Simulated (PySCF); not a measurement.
All values below come from PBE-D3(BJ)/def2-TZVP // PBE-D3(BJ)/def2-SVP (PySCF). Gas-phase values, no solvent. One relaxed conformer stands for a flexible species; it need not be the lowest. 

Reference species: [Zn(CH3)(OCH3)] (neutral, multiplicity 1).

```json
{
  "coordination_number": "2",
  "charge on the central atom (meta-Löwdin)": "1.10 e"
}
```

Changed species: [Zn(CH3)2] (0 of 2 CH3 replaced by OCH3; the reference has 1 of 2 CH3 replaced by OCH3).

Give the shifts of the coordination number and charge on the central atom (meta-Löwdin).

the coordination number hardly moves; the charge on the central atom (meta-Löwdin) drops by 0.09 e, to 1.01 e.
